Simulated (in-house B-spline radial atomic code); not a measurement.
Inner levels of lawrencium as electrons are removed. A shift is the extra binding of the orbital against the neutral atom ([Rn] 5f14 7s2 7p1). Computed with a B-spline radial code for spherical atoms: non-relativistic Hartree-Fock, average of the configuration, point nuclei.

This level leaves out relativity, spin-orbit splitting included, which matters for heavy ions.

```csv
ion,configuration,shift of 5p (eV),shift of 1s (eV),shift of 4d (eV),radius of 5p (bohr),radius of 1s (bohr),radius of 4d (bohr),Σ<r²> (bohr²),change of density at nucleus (bohr⁻³)
Lr19+,[Xe] 4f14 5d10 5f4 6s2,397,428.65,423.88,0.63127,0.014669,0.3038,17.402,362.88
Lr20+,[Xe] 4f14 5d10 5f3 6s2,428.22,464.56,459.12,0.62845,0.014669,0.30362,16.556,401.7
Lr21+,[Xe] 4f14 5d10 5f2 6s2,459.99,501.4,495.17,0.62559,0.014669,0.30342,15.749,441.77
Lr22+,[Xe] 4f14 5d10 5f1 6s2,492.28,539.14,532.01,0.6227,0.014669,0.30321,14.978,483.06
Lr23+,[Xe] 4f14 5d10 5f1 6s1,?,?,?,?,?,?,?,?
Lr24+,[Xe] 4f14 5d10 5f1,543.09,597.14,586.6,0.62043,0.014669,0.30303,12.293,-47.636
Lr25+,[Xe] 4f14 5d10,576.66,636.97,625.2,0.61746,0.014669,0.30279,11.633,-23.733
Lr26+,[Xe] 4f14 5d9,610.69,682.33,666.19,0.61422,0.014669,0.30291,11.064,10.751
Lr27+,[Xe] 4f14 5d8,645.08,728.46,707.73,0.61101,0.014669,0.30266,10.51,46.225
Lr28+,[Xe] 4f14 5d7,679.83,775.34,749.79,0.60783,0.014669,0.3024,9.9718,82.684
Lr29+,[Xe] 4f14 5d6,?,?,?,?,?,?,?,?
Lr30+,[Xe] 4f14 5d5,?,?,?,?,?,?,?,?
Lr31+,[Xe] 4f14 5d4,786.15,920.49,879.16,0.5985,0.014669,0.30156,8.4398,197.85
Lr32+,[Xe] 4f14 5d3,822.28,970.37,923.32,0.59545,0.014669,0.30126,7.9551,238.21
Lr33+,[Xe] 4f14 5d2,858.75,1020.99,967.99,0.59244,0.014669,0.30094,7.4826,279.5
```

Question: Fill in the row of Lr23+.

Answer: shift of 5p (eV): 517.53; shift of 1s (eV): 567.9; shift of 4d (eV): 559.1; radius of 5p (bohr): 0.62158; radius of 1s (bohr): 0.014669; radius of 4d (bohr): 0.30312; Σ<r²> (bohr²): 13.616; change of density at nucleus (bohr⁻³): 223.63.

Question: Fill in the row of Lr29+.

Answer: shift of 5p (eV): 714.93; shift of 1s (eV): 822.97; shift of 4d (eV): 792.39; radius of 5p (bohr): 0.60469; radius of 1s (bohr): 0.014669; radius of 4d (bohr): 0.30213; Σ<r²> (bohr²): 9.4476; change of density at nucleus (bohr⁻³): 120.09.

Question: Fill in the row of Lr30+.

Answer: shift of 5p (eV): 750.37; shift of 1s (eV): 871.36; shift of 4d (eV): 835.52; radius of 5p (bohr): 0.60158; radius of 1s (bohr): 0.014669; radius of 4d (bohr): 0.30185; Σ<r²> (bohr²): 8.9371; change of density at nucleus (bohr⁻³): 158.5.

Timing: 16 timed runs behind this needed 0.07 to 0.24 s of wall time each (median 0.12 s), on one thread (processor not recorded).
